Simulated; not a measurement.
Reaction (silylene formation by 1,1-elimination): `O[Si@H](Cl)C[Si@@H](O)F` → `O[SiH](F)CCl` + `O[SiH]`

Computed with an electronic-structure code on PBE0-D4/def2-TZVP structures; ΔE is electronic, products minus reactants. CCSD(T)/CBS is the MP2 limit (def2-TZVPP, def2-QZVPP) plus CCSD(T) − MP2 in def2-TZVPP, frozen cores. This one scheme is used for every species. DFT in def2-TZVPP. B3LYP here is the variant with VWN-RPA as its local correlation; programs differ in this. One conformer a species, not always the lowest.

Question: Is it downhill or uphill in electronic energy at CCSD(T)/CBS, and by how much? (Estimate.)

Answer: The calculation gave: Uphill: ΔE = +395.9 kJ/mol.

Question: What do these levels give: PBE-D4, PBE0-D4, ωB97M-V, B2PLYP, r2SCAN, PBE0, B3LYP, HF/def2-TZVPP, MP2/def2-TZVPP, CCSD(T)/def2-TZVPP, HF/def2-QZVPP, HF/CBS(def2)? (An estimate is asked.)

Answer: Computed: PBE-D4 384.0, PBE0-D4 404.4, ωB97M-V 392.1, B2PLYP 383.3, r2SCAN 411.2, PBE0 392.8, B3LYP 364.5, HF/def2-TZVPP 382.7, MP2/def2-TZVPP 412.8, CCSD(T)/def2-TZVPP 388.5, HF/def2-QZVPP 382.3, HF/CBS(def2) 382.3 kJ/mol.

Largest T1 diagnostic among the species: 0.016.

In def2-TZVPP, CCSD(T) changes the Hartree–Fock value by +5.7 kJ/mol (the triples alone add +1.3 kJ/mol) and MP2 changes it by +30.1 kJ/mol. From PBE to PBE0 (25 % exact exchange), in def2-TZVPP and without D4, ΔE moves by +21.8 kJ/mol. The D4 term adds +20.7 kJ/mol with B3LYP and +11.6 kJ/mol with PBE0; it sums over pairs of atoms, weighted by their polarisabilities, and B3LYP, whose exchange is more repulsive, gets the larger term.

Wall times of runs on species here (4 to 13 atoms): PBE-D4/def2-TZVPP single point (3 runs), 0.4 to 4.5 s each on 2 to 4 threads, plus one NVIDIA H100 GPU for one of the runs; PBE0-D4/def2-TZVP vibrational analysis (2 runs), 6 s to 2 min each on 4 threads. They ran on various AMD EPYC and Arm Neoverse processors (where recorded). Some hosts and some GPUs were shared, and the program was a development build.
